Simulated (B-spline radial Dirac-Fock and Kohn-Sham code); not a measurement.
Model: Dirac-Hartree-Slater photoionisation with all multipoles and Dirac-Fock thresholds. Program: an atomic code on a B-spline grid. Kinetic energies are from the vacuum level. Open shells are spread statistically over j, without multiplet splitting. Without correlation, outer binding energies are uncertain by a few eV, most for open f shells.

Question: A free atom or ion in its tabulated ground configuration is ionised with 3260 eV photons and gives these photoelectron lines. Identify it and assign the lines.

```
kinetic energy (eV)  relative cross section
              164.3                    71.0
              292.3                   100.0
             2080.8                     3.4
             2224.7                     4.3
             2382.0                    10.1
             2614.4                    11.3
             2643.7                    15.6
             2949.5                     5.6
             2956.3                     6.9
             2964.8                    0.89
             3019.1                     1.0
             3051.8                     2.2
             3132.9                     1.8
             3137.4                     2.4
             3171.8                    0.19
```

Answer: Rn⁶⁺, [Xe] 4f14 5d10 6s2. Binding energies are hν less the kinetic energy: 3d3/2 3095.7 eV, 3d5/2 2967.7 eV, 4s 1179.2 eV, 4p1/2 1035.3 eV, 4p3/2 878.0 eV, 4d3/2 645.6 eV, 4d5/2 616.3 eV, 4f5/2 310.5 eV, 4f7/2 303.7 eV, 5s 295.2 eV, 5p1/2 240.9 eV, 5p3/2 208.2 eV, 5d3/2 127.1 eV, 5d5/2 122.6 eV, 6s 88.23 eV.

Run: 5.2 s of CPU time on 1 thread of Intel(R) Xeon(R) 6975P-C (shared host), peak memory 0.42 GiB.

Values without a named source are computed, but for edge energies of neutral atoms, which are taken from tables.
